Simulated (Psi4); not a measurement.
The aim was a calculation of methyl chloride (CH₃Cl), singlet, geometry from GFN2-xTB with CCSD/def2-SV(P) in Psi4.

Input for Psi4:
```
memory 2 GB

molecule mol {
0 1
C    -0.00149191    0.04693566   -1.12182869
Cl    0.00086957   -0.02735682    0.65386656
H    -0.03217621    1.09066645   -1.41847283
H     0.90554001   -0.42739850   -1.48323349
H    -0.87919504   -0.47981606
}

set basis def2-sv(p)
set reference rhf

energy('ccsd')
print_variables()
```

The log (banner, timings and long lists left out):

```
Traceback (most recent call last):
  File "psi4", line 375, in <module>
  File "<string>", line 15, in <module>
  File "site-packages/psi4/driver/molutil.py", line 285, in geometry
  File "site-packages/qcelemental/molparse/from_string.py", line 263, in from_string
  File "site-packages/qcelemental/molparse/from_string.py", line 237, in from_string
  File "site-packages/qcelemental/molparse/from_string.py", line 218, in parse_as_psi4_ish

qcelemental.exceptions.MoleculeFormatError: Unprocessable Molecule remnants under [psi4, xyz, xyz+, psi4+]:
H    -0.87919504   -0.47981606

Printing out the relevant lines from the Psithon --> Python processed input file:
    from psi4.driver.wrapper_database import database, db, DB_RGT, DB_RXN
    from psi4.driver.wrapper_autofrag import auto_fragments
    psi4_io = core.IOManager.shared_object()
    core.set_memory_bytes(2000000000)

--> mol = geometry("""
    0 1
    C    -0.00149191    0.04693566   -1.12182869
    Cl    0.00086957   -0.02735682    0.65386656
    H    -0.03217621    1.09066645   -1.41847283
    H     0.90554001   -0.42739850   -1.48323349

!------------------------------------------------------------------!
!                                                                  !
!  Unprocessable Molecule remnants under [psi4, xyz, xyz+, psi4+]: !
! H    -0.87919504   -0.47981606                                   !
!                                                                  !
!------------------------------------------------------------------!
```

### Question
Find the mistake and give the fix.

### Answer
The z coordinate of atom 5 was lost. The program stops before any SCF cycle: `qcelemental.exceptions.MoleculeFormatError: Unprocessable Molecule remnants under [psi4, xyz, xyz+, psi4+]:`. Mend: give three coordinates.
```diff
 0 1
-C    -0.00149191    0.04693566   -1.12182869
-Cl    0.00086957   -0.02735682    0.65386656
-H    -0.03217621    1.09066645   -1.41847283
-H     0.90554001   -0.42739850   -1.48323349
-H    -0.87919504   -0.47981606
+  C    -0.001492    0.046936   -1.121829
+  Cl    0.000870   -0.027357    0.653867
+  H    -0.032176    1.090666   -1.418473
+  H     0.905540   -0.427399   -1.483233
+  H    -0.879195   -0.479816   -1.483053
 }
```
The mended run converges to -499.22649 Eh.
